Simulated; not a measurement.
Reactions of CH$_{7}$BGeO$_{2}$, SMILES `[CH3][GeH2][B](O)O`.

Isolated molecules relaxed with PBE0-D4/def2-TZVP; ΔE leaves out vibrations. CCSD(T)/CBS is the MP2 limit (def2-TZVPP, def2-QZVPP) plus CCSD(T) − MP2 in def2-TZVPP, frozen cores. This one scheme is used for every species. DFT in def2-TZVPP. B3LYP here is the variant with VWN-RPA as its local correlation; programs differ in this. For Br, Ge outer-core shells are correlated without core-valence functions, which leaves a few kJ/mol of doubt a bond. Scalar relativity is left out up to krypton. One conformer a species, not always the lowest.

| reaction | B3LYP-D4 (kJ/mol) |
| --- | --- |
| `[CH3][GeH2][B](O)O` + `BO[SiH3]` → `B[O][GeH2][CH3]` + `OB(O)[SiH3]` | 61 |
| `[CH3][GeH2][B](O)O` + `[CH3][AlH][O][SiH3]` → `OB(O)O[SiH3]` + `[CH3][AlH][GeH2][CH3]` | -2 |
| `[CH3][GeH2][B](O)O` + `O=C/C=C\O` → `O[B-]1(O)OC=CC=[O+]1` + `[CH3][GeH3]` | -104 |
| `[CH3][GeH2][B](O)O` + `C=CCO` → `C=CCOB(O)O` + `[CH3][GeH3]` | -143 |
| `[CH3][GeH2][B](O)O` + HBr → `[CH3][GeH2][Br]` + `OBO` | -113 |
| `[CH3][GeH2][B](O)O` + `CO[CH2][AlH2]` → `[CH3][GeH2][CH2][AlH2]` + `COB(O)O` | -232 |
| `[CH3][GeH2][B](O)O` + `Cc1ccc[nH]1` → `OB(O)c1ccc[nH]1` + `[CH3][GeH2][CH3]` | -79 |
| `[CH3][GeH2][B](O)O` + `OC=S` → `[CH3][GeH2][O]C=S` + `OBO` | -65 |
| `[CH3][GeH2][B](O)O` + `C#CO` → `C#C[O][GeH2][CH3]` + `OBO` | -79 |
| `[CH3][GeH2][B](O)O` + `CCO[SiH2]C` → `C[SiH2]OB(O)O` + `C[CH2][GeH2][CH3]` | -207 |

Give the CCSD(T)/CBS values in the same order. (Estimate.)

Computed: 66, -1, -104, -139, -110, -245, -78, -61, -73, -213 kJ/mol.

Largest T1 diagnostic: 0.018, for `O=C/C=C\O`.

Wall times of runs on species here (2 to 15 atoms): PBE0-D4/def2-TZVPP single point (28 runs), 0.45 to 6.5 s each on 2 to 4 threads, plus one NVIDIA H100 GPU for 5 of the runs; PBE0-D4/def2-TZVP vibrational analysis (17 runs), 3.5 s to 4.2 min each on 2 to 4 threads. They ran on various AMD EPYC, Arm Neoverse and Intel Xeon processors (where recorded). Some hosts and some GPUs were shared with other jobs. The program was a development build.
